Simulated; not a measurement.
Reaction (redistribution): `[CH3][Al]([OH])[F]` + `FB(S)[SiH2][SiH3]` → `[OH][Al]([F])[SiH3]` + `C[SiH2]B(F)S`

Gas-phase electronic energies from the program, PBE0-D4/def2-TZVP geometries. CBS: MP2 limit from def2 TZ/QZ plus the TZ coupled-cluster correction, frozen cores. Functionals use def2-TZVPP. Each species was taken in one conformer, which may not be the lowest.

```tsv
level	ΔE (eV)
r2SCAN	0.11
MP2/def2-SVP	0.12
```

Problem. What does CCSD(T)/CBS give? (An estimate is asked.)

Solution. Computed: +0.06 eV. The listed levels differ from it by 0.05, 0.06 eV.

Largest T1 diagnostic among the species: 0.015.

At CCSD(T), def2-SVP lies +0.03 eV from the extrapolated value and def2-TZVPP +0.00 eV. Leaving LDA and LC-ωPBE aside and taking each functional with its dispersion term where it has one, the values, not all of them listed here, spread over 0.07 eV, from ωB97X-V to B97M-V.

CCSD(T)/CBS has its own doubt, a few kJ/mol and more with outer-core shells, so smaller differences from it don't rank the levels.

Wall times of runs on species here (8 to 11 atoms): PBE0-D4/def2-TZVPP single point (4 runs), 1.8 to 3.8 s each; PBE0-D4/def2-TZVP vibrational analysis (4 runs), 60 s to 3 min each. They ran on 2 to 4 threads of Arm Neoverse V1 or virtual AMD Turin (where recorded). Some hosts were shared with other jobs. The program was a development build.
